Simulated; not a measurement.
Here is a job for the program.
Input:
```yaml
crystal:
  periodic: [false, false, false]
  atoms:
    - {symbol: N, position_ang: [-0.00000000, -0.00000000, -0.69049312]}
    - {symbol: O, position_ang: [0.00000000, 0.00000000, 0.60418148]}
basis:
  gaussian:
    orbitals: STO-3G
hamiltonian:
  xc: hf
total_charge: -1
correlation: {active_space: {window: {electrons: 4, orbitals: 4}}}
magnetization: {spin_polarized: false, initial_magnetization: 2}
```

Question: What total energy does CASSCF(4,4)/STO-3G give?

Answer: -127.3569 Eh

A gas-phase anion may not be bound at this level; its values then depend on the basis.
